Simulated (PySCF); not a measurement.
PySCF job for H₃NO₃S, SMILES NS(=O)(=O)O, r2SCAN/def2-TZVP. The structure is a stationary point at r2SCAN-D4/def2-SVP. The values are those of a single conformer.

```python
import numpy as np
from pyscf import gto, scf, dft, lo
from pyscf.data import radii
from pyscf.prop.polarizability import rks as pol

mol = gto.M(
    atom='''
    N    -0.20873722    1.53863757   -0.00000005
    S     0.16188031   -0.06306893    0.00000003
    O     0.77749011   -0.38649820    1.27277777
    O     0.77749051   -0.38649823   -1.27277752
    O    -1.36508548   -0.69667953   -0.00000020
    H    -0.68638036    1.83117387    0.85149261
    H    -0.68638009    1.83117385   -0.85149288
    H    -1.27532505   -1.66630016   -0.00000018
    ''',
    basis='def2-TZVP',
    charge=0,
    spin=0,
    symmetry=True,
    max_memory=1600,
    verbose=4,
)
mf = dft.RKS(mol, xc='r2scan').density_fit(auxbasis='def2-universal-jkfit')
mf.grids.level = 4
mf.conv_tol = 1e-10
mf.max_cycle = 100
mf.kernel()
mf.analyze()

# [left out here: the lines that compute and print the populations, bond orders and multipoles]
```

Output:

```
[...]
MO #100 (A' #63), energy= 2.3996037078952 occ= 0
MO #101 (A' #64), energy= 2.44263516459978 occ= 0
MO #102 (A" #38), energy= 2.45961890119557 occ= 0
MO #103 (A' #65), energy= 2.47090937136437 occ= 0
MO #104 (A" #39), energy= 2.53167162171116 occ= 0
MO #105 (A' #66), energy= 2.54975105585728 occ= 0
MO #106 (A' #67), energy= 2.6492328076456 occ= 0
MO #107 (A" #40), energy= 2.65655453477332 occ= 0
MO #108 (A' #68), energy= 2.74881218179996 occ= 0
MO #109 (A" #41), energy= 2.76864793965323 occ= 0
MO #110 (A' #69), energy= 2.83222578155529 occ= 0
MO #111 (A" #42), energy= 2.94124346473651 occ= 0
MO #112 (A' #70), energy= 2.95816017691407 occ= 0
MO #113 (A' #71), energy= 2.97881516198887 occ= 0
MO #114 (A' #72), energy= 3.03951412527585 occ= 0
MO #115 (A" #43), energy= 3.06358423056744 occ= 0
MO #116 (A' #73), energy= 3.06977544098191 occ= 0
MO #117 (A" #44), energy= 3.15121580818361 occ= 0
MO #118 (A' #74), energy= 3.31659906355048 occ= 0
MO #119 (A" #45), energy= 3.40820117655193 occ= 0
MO #120 (A' #75), energy= 3.61840069519464 occ= 0
MO #121 (A' #76), energy= 3.83002658373798 occ= 0
MO #122 (A' #77), energy= 3.87544057957969 occ= 0
MO #123 (A" #46), energy= 4.10274270947157 occ= 0
MO #124 (A' #78), energy= 4.23451986754701 occ= 0
MO #125 (A' #79), energy= 4.31458471792622 occ= 0
MO #126 (A" #47), energy= 4.36158446699771 occ= 0
MO #127 (A' #80), energy= 4.39190341662529 occ= 0
MO #128 (A" #48), energy= 4.51497604065117 occ= 0
MO #129 (A' #81), energy= 4.75411541305955 occ= 0
MO #130 (A" #49), energy= 4.75835965964434 occ= 0
MO #131 (A' #82), energy= 4.9263893482105 occ= 0
MO #132 (A" #50), energy= 5.02183058904572 occ= 0
MO #133 (A' #83), energy= 5.08422846141941 occ= 0
MO #134 (A" #51), energy= 5.1442961682454 occ= 0
MO #135 (A" #52), energy= 5.19109299732279 occ= 0
MO #136 (A' #84), energy= 5.19158351732558 occ= 0
MO #137 (A' #85), energy= 5.20619126832896 occ= 0
MO #138 (A" #53), energy= 5.20703307307287 occ= 0
MO #139 (A" #54), energy= 5.21587556317409 occ= 0
MO #140 (A' #86), energy= 5.23968745646331 occ= 0
MO #141 (A' #87), energy= 5.26277718092853 occ= 0
MO #142 (A" #55), energy= 5.30503952956934 occ= 0
MO #143 (A" #56), energy= 5.33167208751227 occ= 0
MO #144 (A' #88), energy= 5.34154502811958 occ= 0
MO #145 (A" #57), energy= 5.35689645195825 occ= 0
MO #146 (A' #89), energy= 5.37515359600368 occ= 0
MO #147 (A' #90), energy= 5.39798375559137 occ= 0
MO #148 (A" #58), energy= 5.43912405666919 occ= 0
MO #149 (A' #91), energy= 5.57201168636363 occ= 0
MO #150 (A' #92), energy= 5.66913907225296 occ= 0
MO #151 (A" #59), energy= 5.68879707188883 occ= 0
MO #152 (A" #60), energy= 5.70961858874985 occ= 0
MO #153 (A' #93), energy= 5.73581853966582 occ= 0
MO #154 (A' #94), energy= 5.81230101637487 occ= 0
MO #155 (A" #61), energy= 5.87976359862241 occ= 0
MO #156 (A' #95), energy= 6.20395798262566 occ= 0
MO #157 (A" #62), energy= 6.32824332001016 occ= 0
MO #158 (A" #63), energy= 6.33496017845949 occ= 0
MO #159 (A' #96), energy= 6.38963221570562 occ= 0
MO #160 (A" #64), energy= 6.42700111052437 occ= 0
MO #161 (A' #97), energy= 6.47465975590338 occ= 0
MO #162 (A" #65), energy= 6.61258642401059 occ= 0
MO #163 (A' #98), energy= 6.62801432459786 occ= 0
MO #164 (A' #99), energy= 6.75442105779995 occ= 0
MO #165 (A' #100), energy= 6.81135397991896 occ= 0
MO #166 (A" #66), energy= 6.86349198036565 occ= 0
MO #167 (A' #101), energy= 6.87707901957414 occ= 0
MO #168 (A" #67), energy= 6.91703594826038 occ= 0
MO #169 (A' #102), energy= 6.95835212394385 occ= 0
MO #170 (A" #68), energy= 7.01771237795219 occ= 0
MO #171 (A' #103), energy= 7.15159605592324 occ= 0
MO #172 (A' #104), energy= 9.17368356736836 occ= 0
MO #173 (A' #105), energy= 9.33570311508879 occ= 0
MO #174 (A" #69), energy= 9.65691984935566 occ= 0
MO #175 (A' #106), energy= 22.2043670649183 occ= 0
MO #176 (A' #107), energy= 31.7216360971033 occ= 0
MO #177 (A' #108), energy= 43.3262621805653 occ= 0
MO #178 (A' #109), energy= 43.5622952871459 occ= 0
MO #179 (A" #70), energy= 43.6739827660314 occ= 0
 ** Mulliken pop on meta-lowdin orthogonal AOs  **
 ** Mulliken pop  **
pop of  0 N 1s            1.99993
pop of  0 N 2s            1.39513
pop of  0 N 3s            0.00474
pop of  0 N 4s            0.00301
pop of  0 N 5s            0.00019
pop of  0 N 2px           1.65595
pop of  0 N 2py           1.30287
pop of  0 N 2pz           1.25744
pop of  0 N 3px           0.01495
pop of  0 N 3py           0.00697
pop of  0 N 3pz           0.00446
pop of  0 N 4px           0.00101
pop of  0 N 4py           0.00352
pop of  0 N 4pz           0.00187
pop of  0 N 3dxy          0.00366
pop of  0 N 3dyz          0.00223
pop of  0 N 3dz^2         0.00281
pop of  0 N 3dxz          0.00364
pop of  0 N 3dx2-y2       0.00556
pop of  0 N 4dxy          0.00065
pop of  0 N 4dyz          0.00098
pop of  0 N 4dz^2         0.00022
pop of  0 N 4dxz          0.00030
pop of  0 N 4dx2-y2       0.00048
pop of  0 N 4f-3          0.00083
pop of  0 N 4f-2          0.00033
pop of  0 N 4f-1          0.00064
pop of  0 N 4f+0          0.00010
pop of  0 N 4f+1          0.00074
pop of  0 N 4f+2          0.00012
pop of  0 N 4f+3          0.00050
pop of  1 S 1s            1.99999
pop of  1 S 2s            1.99974
pop of  1 S 3s            1.07447
pop of  1 S 4s            0.01206
pop of  1 S 5s            0.00028
pop of  1 S 2px           1.99990
pop of  1 S 2py           1.99991
pop of  1 S 2pz           1.99991
pop of  1 S 3px           0.87005
pop of  1 S 3py           0.91786
pop of  1 S 3pz           0.80096
pop of  1 S 4px           0.01880
pop of  1 S 4py           0.01344
pop of  1 S 4pz           0.02452
pop of  1 S 5px           0.00430
pop of  1 S 5py           0.00373
pop of  1 S 5pz           0.00758
pop of  1 S 6px           0.00025
pop of  1 S 6py           0.00024
pop of  1 S 6pz           0.00066
pop of  1 S 3dxy          0.03734
pop of  1 S 3dyz          0.04355
pop of  1 S 3dz^2         0.03870
pop of  1 S 3dxz          0.03521
pop of  1 S 3dx2-y2       0.03306
pop of  1 S 4dxy          0.00365
pop of  1 S 4dyz          0.00492
pop of  1 S 4dz^2         0.01116
pop of  1 S 4dxz          0.00718
pop of  1 S 4dx2-y2       0.00573
pop of  1 S 4f-3          0.00068
pop of  1 S 4f-2          0.00049
pop of  1 S 4f-1          0.00082
pop of  1 S 4f+0          0.00352
pop of  1 S 4f+1          0.00214
pop of  1 S 4f+2          0.00125
pop of  1 S 4f+3          0.00134
pop of  2 O 1s            1.99995
pop of  2 O 2s            1.80362
pop of  2 O 3s            0.00846
pop of  2 O 4s            0.00258
pop of  2 O 5s            0.00020
pop of  2 O 2px           1.68641
pop of  2 O 2py           1.72007
pop of  2 O 2pz           1.50416
pop of  2 O 3px           0.00367
pop of  2 O 3py           0.00476
pop of  2 O 3pz           0.00247
pop of  2 O 4px           0.00133
pop of  2 O 4py           0.00097
pop of  2 O 4pz           0.00336
pop of  2 O 3dxy          0.00237
pop of  2 O 3dyz          0.00725
pop of  2 O 3dz^2         0.00993
pop of  2 O 3dxz          0.00906
pop of  2 O 3dx2-y2       0.00223
pop of  2 O 4dxy          0.00036
pop of  2 O 4dyz          0.00099
pop of  2 O 4dz^2         0.00111
pop of  2 O 4dxz          0.00104
pop of  2 O 4dx2-y2       0.00039
pop of  2 O 4f-3          0.00004
pop of  2 O 4f-2          0.00033
pop of  2 O 4f-1          0.00046
pop of  2 O 4f+0          0.00057
pop of  2 O 4f+1          0.00072
pop of  2 O 4f+2          0.00032
pop of  2 O 4f+3          0.00005
pop of  3 O 1s            1.99995
pop of  3 O 2s            1.80362
pop of  3 O 3s            0.00846
pop of  3 O 4s            0.00258
pop of  3 O 5s            0.00020
pop of  3 O 2px           1.68641
pop of  3 O 2py           1.72007
pop of  3 O 2pz           1.50416
pop of  3 O 3px           0.00367
pop of  3 O 3py           0.00476
pop of  3 O 3pz           0.00247
pop of  3 O 4px           0.00133
pop of  3 O 4py           0.00097
pop of  3 O 4pz           0.00336
pop of  3 O 3dxy          0.00237
pop of  3 O 3dyz          0.00725
pop of  3 O 3dz^2         0.00993
pop of  3 O 3dxz          0.00906
pop of  3 O 3dx2-y2       0.00223
pop of  3 O 4dxy          0.00036
pop of  3 O 4dyz          0.00099
pop of  3 O 4dz^2         0.00111
pop of  3 O 4dxz          0.00104
pop of  3 O 4dx2-y2       0.00039
pop of  3 O 4f-3          0.00004
pop of  3 O 4f-2          0.00033
pop of  3 O 4f-1          0.00046
pop of  3 O 4f+0          0.00057
pop of  3 O 4f+1          0.00072
pop of  3 O 4f+2          0.00032
pop of  3 O 4f+3          0.00005
pop of  4 O 1s            1.99995
pop of  4 O 2s            1.72287
pop of  4 O 3s            0.00591
pop of  4 O 4s            0.00185
pop of  4 O 5s            0.00022
pop of  4 O 2px           1.55807
pop of  4 O 2py           1.44193
pop of  4 O 2pz           1.91747
pop of  4 O 3px           0.00332
pop of  4 O 3py           0.00565
pop of  4 O 3pz           0.00512
pop of  4 O 4px           0.00336
pop of  4 O 4py           0.00111
pop of  4 O 4pz           0.00052
pop of  4 O 3dxy          0.00391
pop of  4 O 3dyz          0.00041
pop of  4 O 3dz^2         0.00422
pop of  4 O 3dxz          0.00356
pop of  4 O 3dx2-y2       0.00613
pop of  4 O 4dxy          0.00058
pop of  4 O 4dyz          0.00006
pop of  4 O 4dz^2         0.00061
pop of  4 O 4dxz          0.00068
pop of  4 O 4dx2-y2       0.00063
pop of  4 O 4f-3          0.00048
pop of  4 O 4f-2          0.00005
pop of  4 O 4f-1          0.00032
pop of  4 O 4f+0          0.00023
pop of  4 O 4f+1          0.00030
pop of  4 O 4f+2          0.00005
pop of  4 O 4f+3          0.00007
pop of  5 H 1s            0.71696
pop of  5 H 2s            0.00730
pop of  5 H 3s            0.00424
pop of  5 H 2px           0.00115
pop of  5 H 2py           0.00070
pop of  5 H 2pz           0.00058
pop of  6 H 1s            0.71696
pop of  6 H 2s            0.00730
pop of  6 H 3s            0.00424
pop of  6 H 2px           0.00115
pop of  6 H 2py           0.00070
pop of  6 H 2pz           0.00058
pop of  7 H 1s            0.61522
pop of  7 H 2s            0.00988
pop of  7 H 3s            0.00601
pop of  7 H 2px           0.00117
pop of  7 H 2py           0.00080
pop of  7 H 2pz           0.00169
 [note: PySCF takes these on meta-Lowdin orbitals]
 ** Mulliken atomic charges  **
charge of    0N =     -0.67583
charge of    1S =      2.02061
charge of    2O =     -0.77923
charge of    3O =     -0.77923
charge of    4O =     -0.68967
charge of    5H =      0.26906
charge of    6H =      0.26906
charge of    7H =      0.36522
Dipole moment(X, Y, Z, Debye): -3.26572,  1.14682, -0.00000
Mulliken charges [-0.4573  0.8558 -0.4261 -0.4261 -0.4125  0.2641  0.2641  0.3378] spin [0. 0. 0. 0. 0. 0. 0. 0.]
lowdin charges [-0.261   0.518  -0.275  -0.275  -0.2117  0.1646  0.1646  0.1755] spin [0. 0. 0. 0. 0. 0. 0. 0.]
meta_lowdin charges [-0.6758  2.0206 -0.7792 -0.7792 -0.6897  0.2691  0.2691  0.3652] spin [0. 0. 0. 0. 0. 0. 0. 0.]
IAO charges [-0.7946  2.2678 -0.8601 -0.8601 -0.7442  0.303   0.303   0.3853] spin [0. 0. 0. 0. 0. 0. 0. 0.]
bond order N1-S2: Mayer 1.083, Wiberg (Lowdin) 1.418
bond order N1-O3: Mayer 0.025, Wiberg (Lowdin) 0.122
bond order S2-O3: Mayer 1.905, Wiberg (Lowdin) 2.395
bond order N1-O4: Mayer 0.025, Wiberg (Lowdin) 0.122
bond order S2-O4: Mayer 1.905, Wiberg (Lowdin) 2.395
bond order O3-O4: Mayer 0.049, Wiberg (Lowdin) 0.140
bond order S2-O5: Mayer 1.030, Wiberg (Lowdin) 1.391
bond order O3-O5: Mayer 0.032, Wiberg (Lowdin) 0.119
bond order O4-O5: Mayer 0.032, Wiberg (Lowdin) 0.119
bond order N1-H6: Mayer 0.895, Wiberg (Lowdin) 0.963
bond order N1-H7: Mayer 0.895, Wiberg (Lowdin) 0.963
bond order O5-H8: Mayer 0.862, Wiberg (Lowdin) 1.037
dipole / D [-3.2657  1.1468 -0.    ] traceless quadrupole (Buckingham) / D A [[-4.3115 -0.6187  0.    ]
 [-0.6187 10.7946 -0.    ]
 [ 0.     -0.     -6.4831]]
ESP charges [-0.7573  0.9239 -0.4206 -0.4206 -0.5716  0.4025  0.4025  0.4412]
Isotropic polarizability 37.1660213776
Polarizability anisotropy 4.20386075412
 [note: in bohr^3; PySCF takes this from the diagonal elements only, leaving out the xy element of -0.639, so the rotation-invariant anisotropy is somewhat larger]
```

The calculation finished and met its thresholds.

Cost: roughly 2.1 core-minutes.
